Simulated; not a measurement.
Charge is removed step by step from the 4d5/2 level of Bk38+, starting from [Kr] 4d(3/2: 4, 5/2: 6) 4f13. All-electron calculation, Dirac Kohn-Sham, LDA (Slater exchange, Perdew-Wang correlation), spin-unpolarised, spherical densities, finite nucleus; open shells fill j = l - 1/2 first; Fermi nuclear charge, rms radius 5.82 fm (estimated from 0.836 A^(1/3) + 0.57 fm). Program: a radial shooting solver on a logarithmic mesh with Libxc functionals.

removed (e)  E - E(0) (eV)  eigenvalue (eV)  E minus straight line (eV)
0                    0.000          -2077.8                       0.000
0.1                 208.11          -2084.5                      -3.049
0.2                 416.90          -2091.3                      -5.422
0.3                 626.37          -2098.0                      -7.118
0.4                 836.51          -2104.8                      -8.138
0.5                 1047.3          -2111.6                      -8.480
0.6                 1258.8          -2118.4                      -8.143
0.7                 1471.0          -2125.2                      -7.128
0.8                 1683.9          -2132.0                      -5.432
0.9                 1897.4          -2138.8                      -3.057
1                   2111.6          -2145.6                       0.000

Removing the whole electron costs 2111.6 eV by Delta-SCF, against 2077.8 eV from minus the eigenvalue at the starting occupation. Slater's transition state (half an electron removed) gives 2111.6 eV. Integrating minus the eigenvalue over the occupation (Janak's theorem) gives 2111.6 eV. The mean slope of the eigenvalue, de/dn, is 67.8 eV per electron.

Timing: 11 timed runs behind this took 0.11 to 0.16 s of wall time each (median 0.12 s), on one thread (processor not recorded).
